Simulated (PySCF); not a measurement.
**A single-point calculation**

Ra(CCH)2 (singlet). PySCF 2.14.0, RKS CAM-B3LYP, Ra CRENBL with ECP78, C def2-SVP, H def2-SVP; non-relativistic Hamiltonian with scalar-relativistic core potentials where named; density fitting; no spin-orbit coupling. Purpose: singlet excitations, Tamm-Dancoff CAM-B3LYP.

```python
mol = gto.M(atom='''
Ra    -1.62436     0.34075     0.00000
C     -0.22465     0.04713     2.30374
C      0.32067    -0.06727     3.41431
H      0.80823    -0.16955     4.37208
C     -0.22465     0.04713    -2.30374
C      0.32067    -0.06727    -3.41431
H      0.80823    -0.16955    -4.37208''',
    basis={'Ra': 'CRENBL', 'C': 'def2-SVP', 'H': 'def2-SVP'},
    ecp={'Ra': 'CRENBL'},
    charge=0, spin=0)
mf = dft.RKS(mol, xc='CAMB3LYP')
mf.grids.atom_grid = (50, 194)
mf = mf.density_fit()  # fitting sets: Ra AutoAux, C def2-universal-JKFIT, H def2-universal-JKFIT
mf.conv_tol = 1e-08; mf.max_cycle = 55
mf.kernel(dm0)  # dm0: converged density of the relaxed state
td = mf.TDA(); td.nstates = 8; td.kernel()
```

Run from Python with OMP_NUM_THREADS=2; the lines above give its settings. Where DIIS fails, smearing, a level shift and second-order steps follow.
It took 56 s on 2 threads of Arm Neoverse V1, on a shared host, from an already converged density.

Problem. Where do the frontier levels lie, over both spins?

Solution. HOMO -7.63 eV, LUMO -1.26 eV. 

Problem. What are the Mulliken charges and spins?

Solution. 
| atom | charge (e) | spin (e) |
| --- | --- | --- |
| Ra1 | 1.202 | 0.000 |
| C2 | -0.302 | 0.000 |
| C3 | -0.293 | 0.000 |
| H4 | -0.005 | 0.000 |
| C5 | -0.302 | 0.000 |
| C6 | -0.293 | 0.000 |
| H7 | -0.005 | 0.000 |

Problem. Which singlet excitations follow (Tamm-Dancoff, 8 states)?

Solution. 
```
state    eV  oscillator strength
    1  4.23               0.0032
    2  4.29               0.0244
    3  4.31               0.0000
    4  4.32               0.0048
    5  4.77               0.0419
    6  5.20               0.0000
    7  5.22               0.0000
    8  5.29               0.0482
```

The geometry was relaxed with TPSS (Ra CRENBL with ECP78, C def2-SVP, H def2-SVP).
